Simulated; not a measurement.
Reactions of CH₈B₂SSi, SMILES `CB([SiH3])BS`.

Isolated molecules relaxed with PBE0-D4/def2-TZVP; ΔE leaves out vibrations. CCSD(T)/CBS adds triple-zeta CCSD(T) − MP2 to the extrapolated MP2 energy (def2 sets, frozen cores). This one scheme is used for every species. DFT in def2-TZVPP. One conformer a species, not always the lowest.

```tsv
reaction	CCSD/CBS(def2) (kJ/mol)	ωB97M-V (kJ/mol)	ωB97X-V (kJ/mol)	HF/CBS(def2) (kJ/mol)
`CB([SiH3])BS` + `CSC` → `CSBS` + `CB(C)[SiH3]`	-130	-133	-129	-128
`CB([SiH3])BS` + HCl → `CB([SiH3])BCl` + H₂S	3	3	3	-8
`CB([SiH3])BS` + `[CH3][AlH][SiH3]` → `[CH3][AlH][BH]S` + `CB([SiH3])[SiH3]`	41	41	43	42
`CB([SiH3])BS` + `CCCCC` → `CCB(C)[SiH3]` + `CCCBS`	-39	-43	-38	-33
`CB([SiH3])BS` + `C=CF` → `C=CB(C)[SiH3]` + `FBS`	-222	-216	-210	-229
`CB([SiH3])BS` + `COC(C)C` → `CC(C)OBS` + `CB(C)[SiH3]`	-221	-223	-217	-227
`CB([SiH3])BS` + `OC=S` → `S=CBS` + `CB(O)[SiH3]`	-182	-175	-167	-171
`CB([SiH3])BS` + `CC[SiH2]O` → `O[SiH2]CBS` + `CB(C)[SiH3]`	-76	-80	-75	-76
`CB([SiH3])BS` + `N=C(F)Cl` → `CB([SiH3])Cl` + `N=C(F)BS`	-179	-177	-172	-182
`CB([SiH3])BS` → `BS[SiH2]BC`	-52	-51	-48	-57
```

**Question.** Give the CCSD(T)/CBS values in the same order. (An estimate is asked.)

**Answer.** The calculation gave: -131, 5, 41, -39, -221, -220, -183, -76, -179, -52 kJ/mol.

Largest T1 diagnostic: 0.018, for `OC=S`.

Wall times of runs on species here: PBE0-D4/def2-TZVP vibrational analysis (17 runs), 1.5 s to 7.9 min each. They ran on 2 to 4 threads of various AMD EPYC, Arm Neoverse and Intel Xeon processors (where recorded), plus one NVIDIA H100 GPU for one of the runs. Some shared hosts and GPUs; development build.
